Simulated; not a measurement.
ZrMeCl3 (CH₃Cl₃Zr). Charge 0, multiplicity 1. Geometry PBE-D4/def2-SVP.

```xyz
8

Zr   -0.496   -0.452   -0.757
C     0.574    0.523    0.877
H     0.297    1.599    0.939
H     1.674    0.453    0.721
H     0.327    0.041    1.849
Cl    0.273   -2.666   -0.747
Cl    0.114    0.745   -2.679
Cl   -2.765   -0.244   -0.203
```

In the def2 sets Zr takes a core potential; there is no spin–orbit coupling.

Estimate the orbital energies around the gap (eV) with HF/def2-TZVP, LDA (SPW92)/def2-TZVP, PBE-D4/def2-SVP, PBE0-D4/def2-SVP, PBE0-D4/def2-TZVP.


```json
{"orbital": "HOMO−13", "HF/def2-TZVP": "-29.31", "LDA (SPW92)/def2-TZVP": "-20.17", "PBE-D4/def2-SVP": "-20.03", "PBE0-D4/def2-SVP": "-22.63", "PBE0-D4/def2-TZVP": "-22.67"}
{"orbital": "HOMO−12", "HF/def2-TZVP": "-25.38", "LDA (SPW92)/def2-TZVP": "-16.92", "PBE-D4/def2-SVP": "-16.74", "PBE0-D4/def2-SVP": "-19.13", "PBE0-D4/def2-TZVP": "-19.33"}
{"orbital": "HOMO−11", "HF/def2-TZVP": "-15.50", "LDA (SPW92)/def2-TZVP": "-10.28", "PBE-D4/def2-SVP": "-10.13", "PBE0-D4/def2-SVP": "-11.73", "PBE0-D4/def2-TZVP": "-11.75"}
{"orbital": "HOMO−10", "HF/def2-TZVP": "-15.50", "LDA (SPW92)/def2-TZVP": "-10.28", "PBE-D4/def2-SVP": "-10.13", "PBE0-D4/def2-SVP": "-11.73", "PBE0-D4/def2-TZVP": "-11.75"}
{"orbital": "HOMO−9", "HF/def2-TZVP": "-14.60", "LDA (SPW92)/def2-TZVP": "-9.78", "PBE-D4/def2-SVP": "-9.56", "PBE0-D4/def2-SVP": "-11.10", "PBE0-D4/def2-TZVP": "-11.09"}
{"orbital": "HOMO−8", "HF/def2-TZVP": "-14.26", "LDA (SPW92)/def2-TZVP": "-9.50", "PBE-D4/def2-SVP": "-9.31", "PBE0-D4/def2-SVP": "-10.83", "PBE0-D4/def2-TZVP": "-10.82"}
{"orbital": "HOMO−7", "HF/def2-TZVP": "-14.26", "LDA (SPW92)/def2-TZVP": "-9.50", "PBE-D4/def2-SVP": "-9.31", "PBE0-D4/def2-SVP": "-10.83", "PBE0-D4/def2-TZVP": "-10.82"}
{"orbital": "HOMO−6", "HF/def2-TZVP": "-13.53", "LDA (SPW92)/def2-TZVP": "-8.91", "PBE-D4/def2-SVP": "-8.67", "PBE0-D4/def2-SVP": "-10.15", "PBE0-D4/def2-TZVP": "-10.17"}
{"orbital": "HOMO−5", "HF/def2-TZVP": "-13.53", "LDA (SPW92)/def2-TZVP": "-8.91", "PBE-D4/def2-SVP": "-8.67", "PBE0-D4/def2-SVP": "-10.15", "PBE0-D4/def2-TZVP": "-10.17"}
{"orbital": "HOMO−4", "HF/def2-TZVP": "-13.33", "LDA (SPW92)/def2-TZVP": "-8.73", "PBE-D4/def2-SVP": "-8.49", "PBE0-D4/def2-SVP": "-9.95", "PBE0-D4/def2-TZVP": "-9.98"}
{"orbital": "HOMO−3", "HF/def2-TZVP": "-13.00", "LDA (SPW92)/def2-TZVP": "-8.47", "PBE-D4/def2-SVP": "-8.22", "PBE0-D4/def2-SVP": "-9.67", "PBE0-D4/def2-TZVP": "-9.71"}
{"orbital": "HOMO−2", "HF/def2-TZVP": "-13.00", "LDA (SPW92)/def2-TZVP": "-8.47", "PBE-D4/def2-SVP": "-8.22", "PBE0-D4/def2-SVP": "-9.67", "PBE0-D4/def2-TZVP": "-9.71"}
{"orbital": "HOMO−1", "HF/def2-TZVP": "-12.73", "LDA (SPW92)/def2-TZVP": "-8.26", "PBE-D4/def2-SVP": "-8.01", "PBE0-D4/def2-SVP": "-9.44", "PBE0-D4/def2-TZVP": "-9.49"}
{"orbital": "HOMO", "HF/def2-TZVP": "-11.82", "LDA (SPW92)/def2-TZVP": "-7.39", "PBE-D4/def2-SVP": "-7.19", "PBE0-D4/def2-SVP": "-8.64", "PBE0-D4/def2-TZVP": "-8.63"}
{"orbital": "LUMO", "HF/def2-TZVP": "1.45", "LDA (SPW92)/def2-TZVP": "-3.40", "PBE-D4/def2-SVP": "-3.05", "PBE0-D4/def2-SVP": "-2.28", "PBE0-D4/def2-TZVP": "-2.35"}
{"orbital": "LUMO+1", "HF/def2-TZVP": "1.45", "LDA (SPW92)/def2-TZVP": "-3.40", "PBE-D4/def2-SVP": "-3.05", "PBE0-D4/def2-SVP": "-2.28", "PBE0-D4/def2-TZVP": "-2.35"}
{"orbital": "LUMO+2", "HF/def2-TZVP": "1.57", "LDA (SPW92)/def2-TZVP": "-2.55", "PBE-D4/def2-SVP": "-2.09", "PBE0-D4/def2-SVP": "-1.36", "PBE0-D4/def2-TZVP": "-1.54"}
{"orbital": "LUMO+3", "HF/def2-TZVP": "1.92", "LDA (SPW92)/def2-TZVP": "-2.55", "PBE-D4/def2-SVP": "-2.09", "PBE0-D4/def2-SVP": "-1.36", "PBE0-D4/def2-TZVP": "-1.54"}
{"orbital": "LUMO+4", "HF/def2-TZVP": "1.92", "LDA (SPW92)/def2-TZVP": "-1.86", "PBE-D4/def2-SVP": "-1.39", "PBE0-D4/def2-SVP": "-0.76", "PBE0-D4/def2-TZVP": "-0.93"}
{"orbital": "LUMO+5", "HF/def2-TZVP": "2.00", "LDA (SPW92)/def2-TZVP": "-1.11", "PBE-D4/def2-SVP": "-0.82", "PBE0-D4/def2-SVP": "-0.23", "PBE0-D4/def2-TZVP": "-0.30"}
```

Timing: 5 timed runs behind this (inputs of 8 atoms) needed 1.6 to 4.4 s of wall time each (median 2.4 s), on 4 threads of Arm Neoverse V1. For example: PBE-D4/def2-SVP single point, 1.6 s; PBE0-D4/def2-SVP single point, 2.6 s; PBE0-D4/def2-TZVP single point, 4.4 s. Launch command: `dft run in.yaml --threads 4 --pin off --events-out ev --progress --plain --max-ram 3916MiB`. Each time covers all that its run computed. The hosts were shared with other jobs. The program was a development build.
